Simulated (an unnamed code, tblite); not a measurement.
Isomers of Na$_{5}$H$_{4}$⁺ (singlet), found by a short tight-binding search and relaxed with r2SCAN-D4/def2-SVP in the unnamed code.

The xTB rows come from tblite. LC-ωPBE has ω = 0.4 bohr⁻¹. Correlated methods freeze 5 core orbitals; core or outer-core shells of Na are correlated, in sets that lack core-valence functions.

Other spin states weren't relaxed.

A:

```csv
atom,x (Å),y (Å),z (Å)
Na1,2.835,0.394,-0.794
Na2,-0.442,2.932,-0.164
Na3,0.558,-2.868,0.525
Na4,-0.169,-0.090,-0.518
Na5,-2.715,-0.331,1.154
H6,-1.235,-1.755,0.654
H7,1.202,1.739,-0.755
H8,1.734,-1.366,-0.386
H9,-1.768,1.347,0.283
```

B:

Cartesian coordinates in Å:
```
Na 1.493 -7.514 2.323
Na -0.750 3.784 -1.129
Na 0.746 -3.804 1.064
Na 0.032 -0.024 -0.108
Na -1.531 7.581 -2.065
H -1.161 5.738 -1.613
H -0.359 1.888 -0.642
H 1.122 -5.720 1.706
H 0.407 -1.929 0.464
```

Problem. Estimate which lies lowest at each level, and how far above it the others are (kcal/mol).

Solution. 
```csv
level,A,B
GFN1-xTB,0.0,3.3
GFN2-xTB,1.4,0.0
HF/def2-SVP,0.0,14.6
PBE-D4/def2-TZVP,0.0,17.3
r2SCAN-D4/def2-TZVP,0.0,20.0
PBE0-D4/def2-TZVP,0.0,18.5
LC-ωPBE/def2-TZVP,0.0,18.6
B2PLYP/def2-TZVP,0.0,16.1
MP2/def2-SVP,0.0,16.6
CCSD/def2-SVP,0.0,16.0
CCSD(T)/def2-SVP,0.0,16.3
```
Point groups (tolerance 0.1 Å): A C4v, B not assigned. Lower isomers may exist.

Timing (inputs of 9 atoms), wall time on Intel Xeon 6975P-C: CCSD(T)/def2-SVP single point in the unnamed code (2 runs), 3.2 to 3.3 s each on 4 threads. Each time covers all that its run computed. The hosts were shared, so the times are rough. The unnamed code was a development build.
